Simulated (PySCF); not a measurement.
Isomers of [C6H14N]+.

All values: PBE0/pcSseg-1 (PySCF) at GFN2-xTB geometries, gas phase, one conformer each.

**Question.** Rank by LUMO energy, lowest first.
A. `[CH3:1][N+:2]1([CH3:3])[CH2:4][CH2:5][CH2:6][CH2:7]1` (charge +1) with C1–N2–C4–C5 106°, N2–C4–C5–C6 35°, C4–C5–C6–C7 -42°, C5–C6–C7–N2 35°
B. `[CH3:1][NH2+:2][CH2:3][CH:4]1[CH2:5][CH2:6][CH2:7]1` (charge +1) with C1–N2–C3–C4 -179°, N2–C3–C4–C5 -69°, C3–C4–C5–C6 -128°, C4–C5–C6–C7 10°, C5–C6–C7–C4 -10°, C3–C4–C7–C6 129°
C. `[CH3:1][C@@H:2]1[CH2:3][CH2:4][CH2:5][NH2+:6][CH2:7]1` (charge +1) with C1–C2–C3–C4 -177°, C2–C3–C4–C5 57°, C3–C4–C5–N6 -58°, C4–C5–N6–C7 60°
D. `[CH3:1][CH2:2][CH2:3][NH+:4]1[CH2:5][CH2:6][CH2:7]1` (charge +1) with C1–C2–C3–N4 63°, C2–C3–N4–C5 74°, C3–N4–C5–C6 133°, N4–C5–C6–C7 -9°, C5–C6–C7–N4 9°, C3–N4–C7–C6 -132°
E. `[CH2:1]=[N+:2]([CH3:3])[CH2:4][CH2:5][CH2:6][CH3:7]` (charge +1) with C1–N2–C4–C5 -90°, N2–C4–C5–C6 179°, C4–C5–C6–C7 -179°

**Answer.** E (-7.03 eV), B (-4.27 eV), C (-4.14 eV), D (-3.93 eV), A (-3.28 eV).

**Question.** Rank by the highest Hirshfeld charge on any atom, highest value first.
A. `[CH3:1][N+:2]1([CH3:3])[CH2:4][CH2:5][CH2:6][CH2:7]1` (charge +1) with C1–N2–C4–C5 106°, N2–C4–C5–C6 35°, C4–C5–C6–C7 -42°, C5–C6–C7–N2 35°
B. `[CH2:1]=[N+:2]([CH3:3])[CH2:4][CH2:5][CH2:6][CH3:7]` (charge +1) with C1–N2–C4–C5 -90°, N2–C4–C5–C6 179°, C4–C5–C6–C7 -179°
C. `[CH3:1][NH2+:2][CH2:3][CH:4]1[CH2:5][CH2:6][CH2:7]1` (charge +1) with C1–N2–C3–C4 -179°, N2–C3–C4–C5 -69°, C3–C4–C5–C6 -128°, C4–C5–C6–C7 10°, C5–C6–C7–C4 -10°, C3–C4–C7–C6 129°
D. `[CH3:1][CH2:2][CH2:3][NH+:4]1[CH2:5][CH2:6][CH2:7]1` (charge +1) with C1–C2–C3–N4 63°, C2–C3–N4–C5 74°, C3–N4–C5–C6 133°, N4–C5–C6–C7 -9°, C5–C6–C7–N4 9°, C3–N4–C7–C6 -132°

**Answer.** C (+0.196 e), D (+0.172 e), B (+0.136 e), A (+0.111 e).

**Question.** Rank by the lowest Hirshfeld charge on any atom, highest value first.
A. `[CH3:1][NH2+:2][CH2:3][CH:4]1[CH2:5][CH2:6][CH2:7]1` (charge +1) with C1–N2–C3–C4 -179°, N2–C3–C4–C5 -69°, C3–C4–C5–C6 -128°, C4–C5–C6–C7 10°, C5–C6–C7–C4 -10°, C3–C4–C7–C6 129°
B. `[CH3:1][CH2:2][CH2:3][NH+:4]1[CH2:5][CH2:6][CH2:7]1` (charge +1) with C1–C2–C3–N4 63°, C2–C3–N4–C5 74°, C3–N4–C5–C6 133°, N4–C5–C6–C7 -9°, C5–C6–C7–N4 9°, C3–N4–C7–C6 -132°
C. `[CH3:1][N+:2]1([CH3:3])[CH2:4][CH2:5][CH2:6][CH2:7]1` (charge +1) with C1–N2–C4–C5 106°, N2–C4–C5–C6 35°, C4–C5–C6–C7 -42°, C5–C6–C7–N2 35°

**Answer.** C (-0.053 e), A (-0.071 e), B (-0.107 e).

All values together:

```tsv
SMILES	HOMO (eV)	LUMO (eV)	lowest IAO charge (e)	highest IAO charge (e)	lowest Hirshfeld charge (e)	highest Hirshfeld charge (e)
C[C@@H]1CCC[NH2+]C1	-13.32	-4.14	-0.424 (C)	+0.325 (H)	-0.101 (C)	+0.199 (H)
C[N+]1(C)CCCC1	-14.04	-3.28	-0.318 (C)	+0.181 (H)	-0.053 (C)	+0.111 (N)
CCC[NH+]1CCC1	-13.96	-3.93	-0.432 (C)	+0.307 (H)	-0.107 (C)	+0.172 (H)
C=[N+](C)CCCC	-12.93	-7.03	-0.418 (C)	+0.212 (H)	-0.105 (C)	+0.136 (C)
C[NH2+]CC1CCC1	-12.49	-4.27	-0.330 (C)	+0.323 (H)	-0.071 (C)	+0.196 (H)
```

Conformers: `[CH3:1][C@@H:2]1[CH2:3][CH2:4][CH2:5][NH2+:6][CH2:7]1` (charge +1) with C1–C2–C3–C4 -177°, C2–C3–C4–C5 57°, C3–C4–C5–N6 -58°, C4–C5–N6–C7 60°; `[CH3:1][N+:2]1([CH3:3])[CH2:4][CH2:5][CH2:6][CH2:7]1` (charge +1) with C1–N2–C4–C5 106°, N2–C4–C5–C6 35°, C4–C5–C6–C7 -42°, C5–C6–C7–N2 35°; `[CH3:1][CH2:2][CH2:3][NH+:4]1[CH2:5][CH2:6][CH2:7]1` (charge +1) with C1–C2–C3–N4 63°, C2–C3–N4–C5 74°, C3–N4–C5–C6 133°, N4–C5–C6–C7 -9°, C5–C6–C7–N4 9°, C3–N4–C7–C6 -132°; `[CH2:1]=[N+:2]([CH3:3])[CH2:4][CH2:5][CH2:6][CH3:7]` (charge +1) with C1–N2–C4–C5 -90°, N2–C4–C5–C6 179°, C4–C5–C6–C7 -179°; `[CH3:1][NH2+:2][CH2:3][CH:4]1[CH2:5][CH2:6][CH2:7]1` (charge +1) with C1–N2–C3–C4 -179°, N2–C3–C4–C5 -69°, C3–C4–C5–C6 -128°, C4–C5–C6–C7 10°, C5–C6–C7–C4 -10°, C3–C4–C7–C6 129°.

Cost: 5 timed runs behind this (PBE0/pcSseg-1 NMR shielding; inputs of 21 atoms) took 22 to 33 s of wall time each (median 32 s), on one thread of Arm Neoverse V1 (where recorded). Some hosts were shared with other jobs, which can slow a run.
